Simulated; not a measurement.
Level of theory: frozen-core CCSD(T)/cc-pVTZ // r2SCAN-D4/def2-TZVP run with an electronic-structure code.

Input:
```yaml
crystal:
  periodic: [false, false, false]
  atoms:
    - { symbol: F, position_ang: [-1.844445, -1.917873, -1.27264] }
    - { symbol: Si, position_ang: [-0.969766, -0.777611, -0.578104] }
    - { symbol: Si, position_ang: [-0.808254, 1.155363, 0.221303] }
    - { symbol: Si, position_ang: [1.073319, -0.221267, 0.217298] }
    - { symbol: H, position_ang: [-1.331585, 2.497877, 0.600543] }
    - { symbol: H, position_ang: [2.244835, 0.051532, -0.667022] }
    - { symbol: H, position_ang: [1.635898, -0.78802, 1.478623] }
basis:
  gaussian: { orbitals: cc-pVTZ }
correlation:
  method: ccsd_t
```

Output:

```
Functional definition: HF
1032 factors; integrals over basis functions are off by at most 8.5e-4 eV
mean field evaluation 1: about -26338.5436 eV, gradient 2.7e1 eV
mean field evaluation 2: about -26338.9713 eV, gradient 2.7e1 eV
mean field evaluation 4: about -26340.8811 eV, gradient 3.0e0 eV
mean field evaluation 8: about -26340.9470 eV, gradient 2.0e-1 eV
mean field evaluation 16: about -26340.9477 eV, gradient 2.2e-6 eV
mean field -26340.94773594 eV, -968.0119747602 hartree, gradient 2.2e-6 eV, S^2 0.000000; 0 other end points of the search recorded, 0 dependent functions left out
16 core orbitals not correlated
reference -26340.94773594 eV, -968.0119747602 hartree; 11, 11 occupied and 147, 147 virtual orbitals, 1032 factors
second order -16.31833478 eV of doubles, -0.00000000 eV of singles
cycle   1  -16.68848404 eV  change   -3.7e-1 eV  update   1.1e-1
cycle   2  -17.15679244 eV  change   -4.7e-1 eV  update   3.6e-2
cycle   3  -17.26912132 eV  change   -1.1e-1 eV  update   2.0e-2
cycle   4  -17.26089177 eV  change    8.2e-3 eV  update   5.1e-3
cycle   5  -17.25749332 eV  change    3.4e-3 eV  update   2.3e-3
cycle   6  -17.25807515 eV  change   -5.8e-4 eV  update   7.7e-4
cycle   7  -17.25786208 eV  change    2.1e-4 eV  update   3.2e-4
cycle   8  -17.25778884 eV  change    7.3e-5 eV  update   1.3e-4
cycle   9  -17.25786279 eV  change   -7.4e-5 eV  update   6.4e-5
cycle  10  -17.25787093 eV  change   -8.1e-6 eV  update   2.3e-5
perturbative correction -0.80900295 eV, -0.0297303101 hartree
Total energy: -26359.01460982 eV, -968.6759201292 hartree
```

Cost: around 50 core-seconds (rough).
